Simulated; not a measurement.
Results of a calculation; reference values are marked as such.
Species: the osmium ion Os0.5+. Configuration: [Xe] 4f14 6s2 5d(up 4, down 1.5) (fractional occupations, a model configuration).

Code: a radial shooting solver on a logarithmic mesh with Libxc functionals. Model: scalar-relativistic Kohn-Sham, PBE, spin-polarised, spherical densities, point nucleus.

Energy parts (hartree):
| part | energy |
|---|---|
| total | -17253.7323 |
| kinetic | 19128.4214 |
| electron-nucleus | -42751.8668 |
| Hartree | 6707.7386 |
| exchange-correlation | -338.0254 |

Orbitals (lengths in bohr, moments of r in powers of bohr; r(max) is where P^2 peaks; r(90%) holds 90 % of the orbital's charge):
| orbital | occ. | eigenvalue (hartree) | r(max) | r(90%) |
|---|---|---|---|---|
| 1s up | 1 | -2715.264 | 0.01102 | 0.0323 |
| 1s down | 1 | -2715.264 | 0.01102 | 0.0323 |
| 2s up | 1 | -473.0442 | 0.06338 | 0.116 |
| 2s down | 1 | -473.0390 | 0.06338 | 0.116 |
| 2p up | 3 | -411.8742 | 0.05219 | 0.110 |
| 2p down | 3 | -411.8700 | 0.05219 | 0.110 |
| 3s up | 1 | -110.2318 | 0.1787 | 0.284 |
| 3s down | 1 | -110.2302 | 0.1787 | 0.284 |
| 3p up | 3 | -92.27453 | 0.1774 | 0.291 |
| 3p down | 3 | -92.27261 | 0.1774 | 0.291 |
| 3d up | 5 | -72.23227 | 0.1444 | 0.273 |
| 3d down | 5 | -72.22870 | 0.1445 | 0.273 |
| 4s up | 1 | -23.41659 | 0.4047 | 0.619 |
| 4s down | 1 | -23.41175 | 0.4048 | 0.619 |
| 4p up | 3 | -17.52787 | 0.4251 | 0.667 |
| 4p down | 3 | -17.52339 | 0.4251 | 0.667 |
| 4d up | 5 | -10.22186 | 0.4346 | 0.732 |
| 4d down | 5 | -10.21661 | 0.4346 | 0.731 |
| 4f up | 7 | -2.10642 | 0.4057 | 0.911 |
| 4f down | 7 | -2.09717 | 0.4056 | 0.906 |
| 5s up | 1 | -3.57493 | 0.9143 | 1.44 |
| 5s down | 1 | -3.53349 | 0.9120 | 1.44 |
| 5p up | 3 | -2.08152 | 1.032 | 1.70 |
| 5p down | 3 | -2.02846 | 1.028 | 1.70 |
| 5d up | 4 | -0.43002 | 1.348 | 2.72 |
| 5d down | 1.5 | -0.37145 | 1.344 | 2.81 |
| 6s up | 1 | -0.38170 | 2.390 | 4.10 |
| 6s down | 1 | -0.34932 | 2.441 | 4.25 |

The highest occupied level is 6s down at -9.506 eV. Summed over all electrons, <r^2> = 60.53 bohr^2, which gives a Langevin (diamagnetic) susceptibility term of -47.9 x 10^-6 cm^3/mol. The density falls to 0.001 e/bohr^3 at r = 4.43 bohr.

Cost: the run behind this took 0.34 s (wall time) on one thread (processor not recorded).
